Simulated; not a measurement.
Stepwise reaction of `CN([SiH3])[SiH3]` with water, as a gas-phase model of exchange steps in deposition or etching. ΔE in kJ/mol.

Computed with an electronic-structure code on PBE0-D4/def2-TZVP structures; ΔE is electronic, products minus reactants. CCSD(T)/CBS is the MP2 limit (def2-TZVPP, def2-QZVPP) plus CCSD(T) − MP2 in def2-TZVPP, frozen cores. This one scheme is used for every species. DFT in def2-TZVPP. B3LYP here is the variant with VWN-RPA as its local correlation; programs differ in this. Each species was taken in one conformer, which may not be the lowest.

| step | reaction | PBE-D4 | B3LYP-D4 | ωB97M-V | CCSD(T)/CBS |
| --- | --- | --- | --- | --- | --- |
| 1 | `CN([SiH3])[SiH3]` + H₂O → `CN([SiH3])[SiH2]O` + H₂ | -82.7 | -87.6 | -88.7 | -85.9 |
| 2 | `CN([SiH3])[SiH2]O` + H₂O → `CN([SiH2]O)[SiH2]O` + H₂ | -79.9 | -86.6 | -87.1 | -83.4 |

**Question.** By hand: ΔE of the 2 steps together at CCSD(T)/CBS.

**Answer.** (-85.9) + (-83.4) = -169.3 kJ/mol, or -84.7 kJ/mol a step.

In ΔE the steps differ by no more than 2.5 kJ/mol. All are downhill at CCSD(T)/CBS. PBE-D4 differs from CCSD(T)/CBS by 3.2 to 3.5 kJ/mol a step. Isolated molecules leave out the surface, adducts and barriers. Largest T1 diagnostic: 0.011.

Wall times of runs on species here (2 to 15 atoms): B97M-V/def2-TZVPP single point (3 runs), 0.15 to 7 s each on 2 to 4 threads; PBE0-D4/def2-TZVP relaxation (5 runs), 0.15 s to 1.9 min each on 2 to 4 threads, plus one NVIDIA H100 GPU for 2 of the runs. They ran on AMD EPYC 7R13 or Intel Xeon Platinum 8488C (where recorded). Some hosts and some GPUs were shared, and the program was a development build.
